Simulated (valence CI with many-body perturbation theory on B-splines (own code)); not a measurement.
## E1 transitions of Ac83+

Method: relativistic CI+MBPT: four valence electrons over a frozen Dirac-Fock core [He], a basis of 11 s, 11 p, 10 d, 8 f, 5 g, 2 h functions for each j, with the one-electron correlation potential Σ1 (screened to all orders), the two-electron term Σ2, the three-electron term Σ3, Breit, model QED; selected single and double excitations, second order for the rest, scaled by the run's own slope (own B-spline code, finite nucleus).

No measured spectrum was set against this ion. As an estimate, large intervals hold to a few tenths of a per cent, small ones and those within an open d or f shell to about a per cent. Among the levels kept, up to 1000 cm⁻¹ of a level comes from second order outside the variational space, and about a tenth of that is noise between levels of different J, which matters for small intervals.

Lines 1 to 50 of 561 in falling wavelength, among levels below 1739.1 Ry, chosen from the strongest by gf and those to the six lowest levels. Wavelengths and rates use the calculated energies. Electric multipoles are in the length gauge, E1 and E2 with the static RPA response of the core. Weak lines are less certain than strong ones. Lines between different terms over intervals too small for the method are left out, as are lines whose strength nearly cancels. The highest levels of a list are the least certain.

Levels are named by their leading jj configuration (3d3/2^4 stands for four electrons in 3d with j = 3/2), which in mixed levels can hold well under half, so a name can repeat and another be missing. Letters in brackets count levels of one name in rising energy.

| λ vac (Å) | Upper | Lower | A (s⁻¹) | S (a.u.) |
| --- | --- | --- | --- | --- |
| 205.8 | (2s 2p1/2^2 4f7/2) J=3 | (2s 2p1/2^2 4d5/2) J=2 | 3.34e+09 | 1.01e-01 |
| 188.5 | (2s 2p1/2^2 4f7/2) J=4 | (2s 2p1/2^2 4d5/2) J=3 | 4.56e+09 | 1.36e-01 |
| 186.5 | (2s^2 2p1/2 4f7/2) J=4 | (2s^2 2p1/2 4d5/2) J=3 | 4.70e+09 | 1.35e-01 |
| 182.8 | (2s^2 2p1/2 4f7/2) J=3 | (2s^2 2p1/2 4d5/2) J=2 | 4.75e+09 | 1.00e-01 |
| 103.9 | (2s^2 2p1/2 4f5/2) J=2 | (2s^2 2p1/2 4d3/2) J=1 | 2.24e+10 | 6.19e-02 |
| 100.3 | (2s 2p1/2^2 4f5/2) J=3 | (2s 2p1/2^2 4d3/2) J=2 | 2.80e+10 | 9.76e-02 |
| 98.39 | (2s 2p1/2^2 4f5/2) J=2 | (2s 2p1/2^2 4d3/2) J=1 | 2.68e+10 | 6.30e-02 |
| 95.76 | (2s^2 2p1/2 4f5/2) J=3 | (2s^2 2p1/2 4d3/2) J=2 | 3.23e+10 | 9.78e-02 |
| 88.01 | (2s 2p1/2^2 4d5/2) J=3 | (2s 2p1/2^2 4p3/2) J=2 | 7.02e+10 | 1.65e-01 |
| 87.06 | (2s^2 2p1/2 4d5/2) J=2 | (2s^2 2p1/2 4p3/2) J=1 | 6.27e+10 | 1.02e-01 |
| 86.31 | (2s^2 2p1/2 4d5/2) J=3 | (2s^2 2p1/2 4p3/2) J=2 | 7.36e+10 | 1.64e-01 |
| 85.45 | (2s 2p1/2^2 4d5/2) J=2 | (2s 2p1/2^2 4p3/2) J=1 | 6.97e+10 | 1.07e-01 |
| 66.95 | (2s 2p1/2 2p3/2 3p1/2) J=2 [b] | (2s 2p1/2 2p3/2 3s) J=3 | 2.56e+10 | 1.89e-02 |
| 39.98 | (2s 2p1/2 2p3/2 3d5/2) J=5 | (2s^2 2p3/2 3d5/2) J=4 | 6.80e+10 | 2.36e-02 |
| 39.56 | (2p1/2^2 2p3/2 3d5/2) J=2 | (2p1/2^2 2p3/2 3p3/2) J=2 | 6.44e+10 | 9.84e-03 |
| 39.44 | (2s 2p1/2 2p3/2 3d5/2) J=4 [b] | (2s^2 2p3/2 3d5/2) J=3 | 3.70e+10 | 1.01e-02 |
| 39.07 | (2p1/2^2 2p3/2 3d5/2) J=1 | (2p1/2^2 2p3/2 3p3/2) J=0 | 1.00e+11 | 8.85e-03 |
| 38.51 | (2s^2 2p3/2 3d5/2) J=2 | (2s^2 2p3/2 3p3/2) J=2 | 5.46e+10 | 7.69e-03 |
| 38.45 | (2s 2p1/2 2p3/2^2) J=2 [a] | (2s^2 2p3/2^2) J=2 | 4.35e+09 | 6.10e-04 |
| 37.33 | (2p1/2^2 2p3/2 3d5/2) J=3 | (2p1/2^2 2p3/2 3p3/2) J=2 | 1.90e+11 | 3.42e-02 |
| 37.19 | (2s 2p1/2^2 3d5/2) J=3 | (2s 2p1/2^2 3p3/2) J=2 | 2.30e+11 | 4.08e-02 |
| 37.00 | (2p1/2^2 2p3/2 3d5/2) J=4 | (2p1/2^2 2p3/2 3p3/2) J=3 | 2.38e+11 | 5.36e-02 |
| 36.97 | (2s 2p1/2 2p3/2 3d5/2) J=2 [d] | (2s 2p1/2 2p3/2 3p3/2) J=1 [d] | 1.49e+11 | 1.86e-02 |
| 36.80 | (2s 2p1/2 2p3/2 3d5/2) J=3 [b] | (2s 2p1/2 2p3/2 3p3/2) J=3 [b] | 9.44e+10 | 1.62e-02 |
| 36.79 | (2s 2p1/2 2p3/2 3d5/2) J=2 [c] | (2s 2p1/2 2p3/2 3p3/2) J=1 [c] | 1.51e+11 | 1.86e-02 |
| 36.59 | (2s 2p1/2 2p3/2 3d5/2) J=4 [a] | (2s 2p1/2 2p3/2 3p3/2) J=3 [a] | 2.22e+11 | 4.82e-02 |
| 36.59 | (2s^2 2p1/2 3d5/2) J=2 | (2s^2 2p1/2 3p3/2) J=1 | 1.52e+11 | 1.83e-02 |
| 36.52 | (2s 2p1/2 2p3/2 3d5/2) J=3 [c] | (2s 2p1/2 2p3/2 3p3/2) J=2 [c] | 1.66e+11 | 2.80e-02 |
| 36.47 | (2s 2p1/2 2p3/2 3d5/2) J=3 [d] | (2s 2p1/2 2p3/2 3p3/2) J=2 [d] | 1.91e+11 | 3.21e-02 |
| 36.41 | (2s 2p1/2 2p3/2 3d5/2) J=4 [b] | (2s 2p1/2 2p3/2 3p3/2) J=3 [b] | 1.40e+11 | 3.00e-02 |
| 36.32 | (2s^2 2p3/2 3d5/2) J=3 | (2s^2 2p3/2 3p3/2) J=2 | 1.83e+11 | 3.02e-02 |
| 36.19 | (2s 2p1/2 2p3/2 3d5/2) J=3 [a] | (2s 2p1/2 2p3/2 3p3/2) J=2 [a] | 1.65e+11 | 2.70e-02 |
| 36.19 | (2s 2p1/2 2p3/2 3d5/2) J=2 [b] | (2s 2p1/2 2p3/2 3p3/2) J=1 [b] | 6.76e+10 | 7.91e-03 |
| 36.07 | (2s 2p1/2 2p3/2 3d5/2) J=4 [c] | (2s 2p1/2 2p3/2 3p3/2) J=3 [c] | 2.34e+11 | 4.88e-02 |
| 35.94 | (2s 2p1/2 2p3/2 3d5/2) J=5 | (2s 2p1/2 2p3/2 3p3/2) J=4 | 1.58e+11 | 3.98e-02 |
| 35.91 | (2s 2p1/2 2p3/2 3d5/2) J=1 [c] | (2s 2p1/2 2p3/2 3p3/2) J=0 [b] | 1.04e+11 | 7.13e-03 |
| 35.85 | (2s 2p1/2 2p3/2 3d5/2) J=1 [a] | (2s 2p1/2 2p3/2 3p3/2) J=0 [a] | 1.04e+11 | 7.10e-03 |
| 35.75 | (2s^2 2p1/2 3d5/2) J=3 | (2s^2 2p1/2 3p3/2) J=2 | 2.37e+11 | 3.74e-02 |
| 35.50 | (2s 2p1/2^2 3d5/2) J=2 | (2s 2p1/2^2 3p3/2) J=1 | 2.28e+11 | 2.51e-02 |
| 35.32 | (2s^2 2p3/2 3d5/2) J=4 | (2s^2 2p3/2 3p3/2) J=3 | 2.66e+11 | 5.20e-02 |
| 35.31 | (2s 2p1/2 2p3/2 3d5/2) J=3 [b] | (2s 2p1/2 2p3/2 3p3/2) J=2 [b] | 9.95e+10 | 1.51e-02 |
| 35.29 | (2p1/2^2 2p3/2 3d5/2) J=2 | (2p1/2^2 2p3/2 3p3/2) J=1 | 1.71e+11 | 1.85e-02 |
| 34.67 | (2s 2p1/2 2p3/2 3d5/2) J=2 [a] | (2s 2p1/2 2p3/2 3p3/2) J=1 [a] | 1.60e+11 | 1.65e-02 |
| 34.52 | (2s 2p1/2 2p3/2 3d5/2) J=1 [b] | (2s 2p1/2 2p3/2 3p3/2) J=1 [b] | 1.38e+11 | 8.38e-03 |
| 34.34 | (2s^2 2p3/2 3d5/2) J=2 | (2s^2 2p3/2 3p3/2) J=1 | 1.75e+11 | 1.75e-02 |
| 34.22 | (2s 2p1/2 2p3/2 3d5/2) J=2 [b] | (2s 2p1/2 2p3/2 3p3/2) J=2 [b] | 1.23e+11 | 1.22e-02 |
| 33.60 | (2s 2p1/2 2p3/2^2) J=3 | (2s^2 2p3/2^2) J=2 | 2.29e+10 | 3.01e-03 |
| 33.52 | (2p1/2^2 2p3/2 3d5/2) J=3 | (2p1/2^2 2p3/2 3p3/2) J=3 | 5.49e+10 | 7.14e-03 |
| 33.03 | (2s 2p1/2 2p3/2 3d5/2) J=3 [a] | (2s 2p1/2 2p3/2 3p3/2) J=3 [a] | 4.98e+10 | 6.20e-03 |
| 32.65 | (2s 2p1/2 2p3/2 3d5/2) J=4 [b] | (2s 2p1/2 2p3/2 3p3/2) J=4 | 7.21e+10 | 1.11e-02 |

Cost: the run behind this needed 88 s (wall time) on one thread of Arm Neoverse V2. The host was shared with other jobs, which can slow a run.
